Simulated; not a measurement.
**Question.** Name a neutral molecule of C, Cl, Ge, N and H with size of the dipole moment (ωB97M-V/def2-TZVPP) between 2.85 and 3.15 D and HOMO–LUMO gap (ωB97M-V/def2-TZVPP) between 12.35 and 12.65 eV (PBE0-D4/def2-TZVP geometry).

**Answer.** `N#[C][GeH]([Cl])[Cl]` (2.92 D, 12.60 eV). Other molecules can fit too; these were computed, each in one conformer that needn't be the lowest.

Wall-clock time of a run on this molecule: PBE0-D4/def2-TZVP vibrational analysis, 34 s. It ran on 4 threads of AMD EPYC 9R45. Shared host; development build.
